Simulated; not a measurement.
Values are calculated unless marked as measured or tabulated.
Eu2+, 61 electrons, occupied as [Xe] 4f7.

Level of theory: scalar-relativistic Kohn-Sham, r2SCAN, spin-polarised, spherical densities, finite nucleus; open shells are filled with parallel spins first (spin-orbit coupling, left out, can overturn this in heavy ions); meta-GGA in the generalised Kohn-Sham scheme; Fermi nuclear charge, rms radius 5.1115 fm (a radial shooting solver on a logarithmic mesh with Libxc functionals).

Energy parts (hartree):
total: -10844.2279
kinetic: 11616.9047
electron-nucleus: -26403.2766
Hartree: 4184.8478
exchange-correlation: -242.7038

Orbitals (lengths in bohr, moments of r in powers of bohr; r(max) is where P^2 peaks; r(90%) holds 90 % of the orbital's charge):
orbital  occ.  eigenvalue (hartree)   <1/r>   r(max)  r(90%)      <r^4>
1s up       1             -1780.473   70.21  0.01420  0.0404  1.227e-06
1s down     1             -1780.473   70.21  0.01420  0.0404  1.227e-06
2s up       1             -293.5201   16.29  0.08051   0.147  0.0001962
2s down     1             -293.5209   16.29  0.08051   0.147  0.0001962
2p up       3             -261.4447   15.23  0.06513   0.137  0.0001462
2p down     3             -261.4449   15.23  0.06513   0.137  0.0001462
3s up       1             -65.26438   5.977   0.2286   0.366   0.007623
3s down     1             -65.15722   5.984   0.2285   0.365   0.007589
3p up       3             -55.22846   5.619   0.2243   0.371   0.008004
3p down     3             -55.12114   5.627   0.2242   0.370   0.007960
3d up       5             -41.80130   5.324   0.1841   0.352   0.006457
3d down     5             -41.71775   5.331   0.1839   0.352   0.006404
4s up       1             -13.56486   2.500   0.5278   0.813     0.1908
4s down     1             -13.29712   2.500   0.5274   0.813     0.1905
4p up       3             -10.24974   2.300   0.5508   0.872     0.2507
4p down     3              -9.97938   2.300   0.5502   0.872     0.2508
4d up       5              -5.61367   2.020   0.5740   0.984     0.4051
4d down     5              -5.33947   2.019   0.5733   0.986     0.4114
4f up       7              -0.65179   1.434   0.5932    1.61      3.868
4f down     0              -0.41054   1.356   0.5972    1.87      8.421
5s up       1              -2.23142  0.9642    1.230    1.98      6.613
5s down     1              -2.09096  0.9312    1.252    2.04      7.499
5p up       3              -1.42878  0.8168    1.393    2.33      12.74
5p down     3              -1.32881  0.7844    1.427    2.42      14.63
5d up       0              -0.49569  0.5287    1.929    3.76      84.71
5d down     0              -0.43751  0.5088    1.995    3.94      103.4
6s up       0              -0.48508  0.3591    3.183    5.07      285.4

The highest occupied level is 4f up at -17.736 eV. Spin moment in Bohr magnetons: 7.

The run behind this took 0.33 s (wall time) on one thread (processor not recorded).
